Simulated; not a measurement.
Energy difference 3 R1 → 2 P1, each structure at its B3LYP-D3(BJ)/def2-TZVP stationary point, reached from a drawn start (curvature not checked).
R1, O2Si2 (charge 0, multiplicity 1, Z-matrix in Å and degrees):
```
O
Si 1 1.6993
Si 1 1.6993 2 92.72
O 2 1.6993 1 87.28 3 0.00
```
P1, O3Si3 (SMILES [o+]1[si-][o+][si-][o+][si-]1) (charge 0, multiplicity 1, Z-matrix in Å and degrees):
```
O
Si 1 1.6723
O 2 1.6723 1 101.94
Si 3 1.6723 2 138.06 1 0.00
O 4 1.6723 3 101.94 2 0.00
Si 5 1.6723 4 138.06 3 0.00
```

P less R. No zero-point or thermal terms.

Frozen-core correlation throughout.

Run with Gaussian orbitals. All values are computed, each at the level named.

Question: Estimate the reaction energy that CCSD/cc-pV(T+d)Z returns for this input.

Answer: -67.4 kcal/mol

Question: What reaction energy does MP2/cc-pV(T+d)Z give?

Answer: -64.5 kcal/mol

Question: Predict the reaction energy from wB97X-V/def2-TZVPP.

Answer: -66.4 kcal/mol
